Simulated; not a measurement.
**Nudged elastic band run: Cl$_{3}$FH$_{2}$Ti**

Input:

```yaml
crystal:
  periodic: [false, false, false]
  atoms:
    - { symbol: Ti, position_ang: [-0.226127, 0.39018, -0.07906] }
    - { symbol: Cl, position_ang: [-0.279638, 0.515112, 2.078845] }
    - { symbol: Cl, position_ang: [1.820216, 0.419993, -0.769357] }
    - { symbol: F, position_ang: [-1.058044, 1.740173, -0.733282] }
    - { symbol: Cl, position_ang: [-1.196497, -1.42361, -0.737397] }
    - { symbol: H, position_ang: [1.661949, -2.671941, 1.194176] }
    - { symbol: H, position_ang: [1.456242, -2.328108, 1.840575] }
basis:
  gaussian: { orbitals: def2-SVP }
hamiltonian:
  xc: pbe0
neb:
  order_check: false
  images: 5
  f_tol: 0.05
  max_iterations: 60
  final_atoms:
    - { symbol: Ti, position_ang: [0.35802497, -0.15832272, -0.32099043] }
    - { symbol: Cl, position_ang: [-0.56201227, -0.85809148, 2.43849684] }
    - { symbol: Cl, position_ang: [1.62422718, 0.14806612, -2.04330991] }
    - { symbol: F, position_ang: [-0.00252689, 1.39651539, 0.3325609] }
    - { symbol: Cl, position_ang: [-1.3002335, -1.44773494, -0.90624811] }
    - { symbol: H, position_ang: [1.54089165, -0.95687312, 0.53647608] }
    - { symbol: H, position_ang: [0.51972987, -1.48176024, 2.75751463] }
  initial_path:
    images:
      - { positions_ang: [[-0.226127, 0.39018, -0.07906], [-0.279638, 0.515112, 2.078845], [1.820216, 0.419993, -0.769357], [-1.058044, 1.740173, -0.733282], [-1.196497, -1.42361, -0.737397], [1.661949, -2.671941, 1.194176], [1.456242, -2.328108, 1.840575]] }
      - { positions_ang: [[-0.15227373, 0.26188553, -0.04933518], [-0.17956244, 0.33161267, 2.29579462], [1.9544555, 0.28717901, -0.77942755], [-0.99697339, 1.66205698, -0.67848243], [-1.17250887, -1.58867409, -0.75747496], [1.45731797, -2.31028598, 0.99853609], [1.26764595, -2.00197512, 1.7648894]] }
      - { positions_ang: [[-0.07842045, 0.13359107, -0.01961036], [-0.07948687, 0.14811334, 2.51274424], [2.088695, 0.15436501, -0.78949809], [-0.93590278, 1.58394096, -0.62368286], [-1.14852074, -1.75373817, -0.77755293], [1.25268694, -1.94863097, 0.80289618], [1.07904991, -1.67584224, 1.68920381]] }
      - { positions_ang: [[-0.00456718, 0.0052966, 0.01011446], [0.02058869, -0.03538599, 2.72969386], [2.2229345, 0.02155102, -0.79956864], [-0.87483217, 1.50582494, -0.56888329], [-1.12453261, -1.91880226, -0.79763089], [1.04805591, -1.58697595, 0.60725628], [0.89045386, -1.34970936, 1.61351821]] }
      - { positions_ang: [[0.11629687, -0.04924317, -0.10025384], [-0.17361163, -0.30962115, 2.63262819], [2.02336539, 0.06372272, -1.21414906], [-0.58406375, 1.46938842, -0.26840189], [-1.18309957, -1.76177982, -0.83383663], [1.21233449, -1.37694167, 0.58366288], [0.7668792, -1.39372632, 1.99485035]] }
      - { positions_ang: [[0.23716092, -0.10378295, -0.21062213], [-0.36781195, -0.58385632, 2.53556252], [1.82379629, 0.10589442, -1.62872949], [-0.29329532, 1.43295191, 0.0320795], [-1.24166654, -1.60475738, -0.87004237], [1.37661307, -1.1669074, 0.56006948], [0.64330453, -1.43774328, 2.37618249]] }
      - { positions_ang: [[0.35802497, -0.15832272, -0.32099043], [-0.56201227, -0.85809148, 2.43849684], [1.62422718, 0.14806612, -2.04330991], [-0.00252689, 1.39651539, 0.3325609], [-1.3002335, -1.44773494, -0.90624811], [1.54089165, -0.95687312, 0.53647608], [0.51972987, -1.48176024, 2.75751463]] }
```

Launched with:

```bash
$ dft run input.yaml --threads 4 --pin off --max-ram 5120MiB --backend cpu --events-out ev --progress --plain --runs-dir out
```

Output, in part (warnings, iteration lines, the closing report on the highest movable image, with atoms numbered from 0):

```
NEB end point (image 0): max|allowed force component| = 7.891e-3 eV/Å (the criterion of neb.relax_end_points is 1.000e-2)
NEB end point (image 6): max|allowed force component| = 5.874e-3 eV/Å (the criterion of neb.relax_end_points is 1.000e-2)
NEB iter   1: max|band force component| = 4.763e0 eV/Å  barrier→ = 2.9866 eV  barrier← = 1.4496 eV  Δτ_max = 0.2000 Å  (270 SCF iters)
NEB iter   2: max|band force component| = 5.428e0 eV/Å  barrier→ = 2.2674 eV  barrier← = 0.7304 eV  Δτ_max = 0.0995 Å  (189 SCF iters)
NEB iter   3: max|band force component| = 1.556e0 eV/Å  barrier→ = 2.0597 eV  barrier← = 0.5227 eV  Δτ_max = 0.2000 Å  (176 SCF iters)
NEB iter   4: max|band force component| = 7.715e-1 eV/Å  barrier→ = 1.7859 eV  barrier← = 0.2489 eV  Δτ_max = 0.2000 Å  (186 SCF iters)
NEB iter   5: max|band force component| = 9.331e-1 eV/Å  barrier→ = 1.6372 eV  barrier← = 0.1001 eV  Δτ_max = 0.1946 Å  (185 SCF iters)
NEB iter   6: max|band force component| = 6.188e-1 eV/Å  barrier→ = 1.6195 eV  barrier← = 0.0824 eV  Δτ_max = 0.2000 Å  (188 SCF iters)
NEB iter   7: max|band force component| = 8.979e-1 eV/Å  barrier→ = 1.6044 eV  barrier← = 0.0673 eV  Δτ_max = 0.1000 Å  (187 SCF iters)
NEB iter   8: max|band force component| = 6.386e-1 eV/Å  barrier→ = 1.5980 eV  barrier← = 0.0609 eV  Δτ_max = 0.1000 Å  (173 SCF iters)
NEB iter   9: max|band force component| = 4.338e-1 eV/Å  barrier→ = 1.5959 eV  barrier← = 0.0588 eV  CI = image 5  Δτ_max = 0.0999 Å  (175 SCF iters)
NEB iter  10: max|band force component| = 3.257e-1 eV/Å  barrier→ = 1.5980 eV  barrier← = 0.0610 eV  CI = image 5  Δτ_max = 0.1000 Å  (174 SCF iters)
NEB iter  11: max|band force component| = 3.698e-1 eV/Å  barrier→ = 1.6047 eV  barrier← = 0.0676 eV  CI = image 5  Δτ_max = 0.0500 Å  (174 SCF iters)
NEB iter  12: max|band force component| = 2.646e-1 eV/Å  barrier→ = 1.6029 eV  barrier← = 0.0659 eV  CI = image 5  Δτ_max = 0.0500 Å  (172 SCF iters)
NEB iter  13: max|band force component| = 1.651e-1 eV/Å  barrier→ = 1.6011 eV  barrier← = 0.0641 eV  CI = image 5  Δτ_max = 0.0500 Å  (178 SCF iters)
NEB iter  14: max|band force component| = 8.688e-2 eV/Å  barrier→ = 1.6008 eV  barrier← = 0.0638 eV  CI = image 5  Δτ_max = 0.0500 Å  (178 SCF iters)
NEB iter  15: max|band force component| = 1.101e-1 eV/Å  barrier→ = 1.6008 eV  barrier← = 0.0637 eV  CI = image 5  Δτ_max = 0.0250 Å  (170 SCF iters)
NEB iter  16: max|band force component| = 1.023e-1 eV/Å  barrier→ = 1.6008 eV  barrier← = 0.0637 eV  CI = image 5  Δτ_max = 0.0250 Å  (147 SCF iters)
NEB iter  17: max|band force component| = 7.969e-2 eV/Å  barrier→ = 1.6007 eV  barrier← = 0.0637 eV  CI = image 5  Δτ_max = 0.0250 Å  (155 SCF iters)
NEB iter  18: max|band force component| = 5.799e-2 eV/Å  barrier→ = 1.6007 eV  barrier← = 0.0637 eV  CI = image 5  Δτ_max = 0.0250 Å  (153 SCF iters)
NEB iter  19: max|band force component| = 3.886e-2 eV/Å  barrier→ = 1.6007 eV  barrier← = 0.0637 eV  CI = image 5  Δτ_max = 0.0000 Å  (304 SCF iters)
Total energy: -63400.32669271 eV, -2329.9190316721 hartree
Atom 0 at     0.276615    -0.238048    -0.140240 Å, force     0.002776    -0.000450     0.000604 eV/Å
Atom 1 at    -0.561062    -0.854112     2.459939 Å, force     0.003468    -0.000711    -0.002439 eV/Å
Atom 2 at     1.713707    -0.075292    -1.742527 Å, force    -0.000562     0.000397     0.000352 eV/Å
Atom 3 at    -0.127416     1.381681     0.273845 Å, force    -0.000463     0.000261    -0.000553 eV/Å
Atom 4 at    -1.298983    -1.547877    -0.866449 Å, force     0.000824     0.000247     0.000915 eV/Å
Atom 5 at     1.502176    -0.943673     0.822350 Å, force    -0.004400    -0.000413    -0.000442 eV/Å
Atom 6 at     0.673064    -1.080880     1.987582 Å, force    -0.001644     0.000669     0.001564 eV/Å
Dipole moment:     0.101717    -0.115547     0.233403 e Å
```

The run converged. A vibrational analysis at the climbing image gives one clearly imaginary mode, 123i cm⁻¹: a first-order saddle point. The orbitals stay closed-shell, which can raise the energy where a bond breaks towards radicals; this wasn't checked here.

Final band (atoms are numbered from 1 in the order of the input):

| image | path coordinate (Å) | energy (eV) | H6–H7 (Å) | Ti1–H6 (Å) | Cl2–H7 (Å) |
| --- | --- | --- | --- | --- | --- |
| 0 | 0.00 | 0.00 | 0.76 | 3.82 | 3.34 |
| 1 | 0.94 | 0.00 | 0.76 | 3.88 | 3.30 |
| 2 | 1.87 | 0.08 | 0.76 | 3.42 | 2.75 |
| 3 | 2.80 | 0.45 | 0.76 | 2.67 | 2.45 |
| 4 | 3.73 | 0.86 | 0.81 | 1.99 | 2.03 |
| 5 | 4.65 | 1.60 | 1.44 | 1.71 | 1.34 |
| 6 | 5.66 | 1.54 | 2.50 | 1.66 | 1.29 |

The run took 3.7 min on 4 threads of Arm Neoverse V2 (shared host), peak memory 0.29 GiB.
